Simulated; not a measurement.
Species: Bh+. Configuration: [Rn] 5f13 6d4 7s2 7p1 (not the ground configuration). All-electron calculation, Dirac Kohn-Sham, BLYP, spin-unpolarised, spherical densities, finite nucleus; open shells are shared between the two j in proportion to 2j + 1; Fermi nuclear charge, rms radius 5.97 fm (estimated from 0.836 A^(1/3) + 0.57 fm). Program: a radial shooting solver on a logarithmic mesh with Libxc functionals.

Unscreened Slater integrals over Kohn-Sham orbitals (hartree). Large and small components are both included.

integral,value
"F0(7p3/2,7p3/2)",0.23468
"F2(7p3/2,7p3/2)",0.12828
"F0(7p3/2,7p1/2)",0.25685
"G2(7p3/2,7p1/2)",0.12379
"F0(7p3/2,6d5/2)",0.28454
"F2(7p3/2,6d5/2)",0.10045
"G1(7p3/2,6d5/2)",0.050433
"G3(7p3/2,6d5/2)",0.039585
"F0(7p3/2,7s1/2)",0.27142
"G1(7p3/2,7s1/2)",0.12527
"F0(7p1/2,7p1/2)",0.29073
"F0(7p1/2,6d5/2)",0.33964
"G3(7p1/2,6d5/2)",0.081056
"F0(7p1/2,7s1/2)",0.31534
"G1(7p1/2,7s1/2)",0.20807
"F0(6d5/2,6d5/2)",0.46093
"F2(6d5/2,6d5/2)",0.24435
"F4(6d5/2,6d5/2)",0.16297
"F0(6d5/2,7s1/2)",0.38851
"G2(6d5/2,7s1/2)",0.14583
"F0(7s1/2,7s1/2)",0.34984

Timing: the calculation behind this needed 0.2 s of wall time on one thread (processor not recorded).
